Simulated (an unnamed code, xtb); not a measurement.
**Ranking isomers of C4H6ClNSi**

7 gas-phase structures of C4H6ClNSi, from a drawn sample of its isomers (lower ones may exist). Each was relaxed with GFN2-xTB:

A. `[SiH3]c1c[nH]cc1Cl`, a singlet
B. `[SiH3]n1cccc1Cl`, a singlet
C. `[SiH3]c1cc[nH]c1Cl`, a singlet
D. `[SiH3]n1ccc(Cl)c1`, a singlet
E. `[SiH3]c1[nH]ccc1Cl`, a singlet
F. `[SiH3]c1cc(Cl)c[nH]1`, a singlet
G. `[SiH3]c1c[nH]c(Cl)c1`, a singlet

Estimate their order in r2SCAN-D4/def2-SVP energy at these geometries, lowest first.

Calculated order at r2SCAN-D4/def2-SVP: B (0.000), D (0.055), E (0.225), A (0.230), C (0.249), F (0.305), G (0.311) eV. Less than 1 kcal/mol parts E and A; A and C; F and G, so the order within those pairs means little.

Energies above the lowest of each column, in eV; the last columns are at PBE0-D3(BJ)/def2-SVP geometries and were run for some of them only (a dash: not run or not comparable):

```
structure  GFN2-xTB  HF/STO-3G  r2SCAN-D4/def2-SVP  PBE0-D3(BJ)/def2-SVP  CCSD(T)/def2-SVP + ΔMP2/def2-TZVPP
        B     0.000      0.058               0.000                 0.000                               0.000
        D     0.067      0.000               0.055                 0.071                               0.030
        E     0.891      0.572               0.225                 0.244                               0.402
        A     0.954      0.603               0.230                 0.240                               0.390
        C     0.953      0.657               0.249                 0.265                               0.421
        F     0.948      0.613               0.305                     –                                   –
        G     1.002      0.686               0.311                     –                                   –
```

CCSD(T)/def2-SVP + ΔMP2/def2-TZVPP has B and D within 1 kcal/mol of each other at the bottom, and every level picks one of them. CCSD(T)/def2-SVP + ΔMP2/def2-TZVPP orders those it was run on as B (0.000), D (0.030), A (0.390), E (0.402), C (0.421) eV. Less than 1 kcal/mol parts B and D; A and E; E and C, so the order within those pairs means little. Some further structures that were screened fall inside this span and aren't listed. Frequencies (GFN2-xTB) were run for A, B, C, D, E alone. ΔMP2 is the change of the MP2 energy from the smaller to the larger basis.

Over these structures GFN2-xTB departs from r2SCAN-D4/def2-SVP by 0.278 eV on average once a common shift is removed. The r2SCAN-D4/def2-SVP energy: about 3.9 s on a shared host (unnamed code, xtb 6.7.1).

Hardware used for the timed runs behind this: 2 threads of Arm Neoverse V2. The machines were shared, and the unnamed code was a development build.
